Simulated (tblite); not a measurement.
C₅H₉FO.
Geometry (GFN2-xTB, Å), atoms numbered from 1 in this order:
```
atom  x, y, z in Å
C1    -0.5786    1.3404    0.4865
C2    -0.3192   -0.1598    0.3774
C3    -1.5794   -0.8923   -0.0757
C4     0.8252   -0.4347   -0.6043
C5     2.1533   -0.0159   -0.0809
O6     2.4801    0.3903    0.9760
F7     3.1111   -0.1760   -1.0513
H8     0.3133    1.8594    0.8271
H9    -1.3772    1.5326    1.1982
H10   -0.8748    1.7476   -0.4784
H11   -0.0217   -0.5362    1.3614
H12   -2.3942   -0.7052    0.6187
H13   -1.4108   -1.9658   -0.1212
H14   -1.8855   -0.5479   -1.0612
H15    0.6551    0.0769   -1.5562
H16    0.8957   -1.5045   -0.8275
```

Computed values, GFN2-xTB/tblite, gas phase, harmonic and unscaled. Against measured fundamentals such values can be off by several per cent, at times by over 20. One conformer, not necessarily the lowest.

Harmonic wavenumbers (cm⁻¹): 44.1, 83.0, 156.8, 210.4, 241.0, 317.4, 338.4, 428.6, 463.6, 516.0, 610.4, 865.4, 873.6, 895.1, 952.0, 981.6, 995.4, 1026.4, 1086.0, 1156.4, 1186.6, 1204.5, 1271.2, 1323.6, 1345.8, 1410.1, 1415.8, 1425.7, 1492.4, 1499.3, 1502.9, 1508.9, 1878.6, 2943.9, 2951.2, 2968.1, 3026.7, 3034.5, 3036.6, 3047.2, 3052.4, 3056.0.

A = 4937, B = 1513, C = 1316 MHz; mass 104.064 u (most abundant isotopes); point group C1, symmetry number 1.

Q: What is the zero-point energy?

A: ½Σν̃ = 28912 cm⁻¹ = 82.66 kcal/mol.

Q: Entropy at 200 K, 1 bar (ideal gas, RRHO, classical rotation)?

A: Translation 37.88, rotation 26.69, vibration 14.24: S = 78.8 cal/(mol K).

Q: And Cp and H(200 K) − H(0)?

A: Cp = 23.36 cal/(mol K), of which vibrations give 15.41 (their classical limit is 42 R = 83.5); H(200 K) − H(0) = 3.14 kcal/mol without the zero-point energy, 1.55 from vibrations.

Q: What must be added to the electronic energy to get the Gibbs energy at 200 K and 1 bar?

A: ZPE + [H(200 K) − H(0)] − T·S = 82.66 + 3.14 − 15.76 = 70.04 kcal/mol.

Q: How do the functions run with temperature in this model?

A: 
```csv
T (K),S (cal/(mol K)),Cp (cal/(mol K)),H − H(0) (kcal/mol),G − H(0) (kcal/mol),ln q(vib)
50,56.0,11.7,0.48,-2.32,0.44
100,65.4,15.9,1.17,-5.38,1.33
298.15,89.5,30.7,5.79,-20.89,5.17
373.15,97.0,36.6,8.31,-27.89,6.62
500,109.0,45.6,13.54,-40.97,9.07
750,130.2,58.7,26.69,-70.93,13.81
1000,148.3,67.5,42.53,-105.80,18.31
```

q(vib) and H(0) count from the zero-point level.

Hindered rotation and anharmonicity are outside this model. Other conformers, if any are populated, would add a mixing term that is left out. The structure is chiral; the term R ln 2 for an equal mix with its mirror image is left out.

Timing: the GFN2-xTB harmonic vibrations run behind this (16 atoms in its input) took 0.45 s of wall time on one thread of AMD EPYC 7R43. The host was shared, so the time is rough.
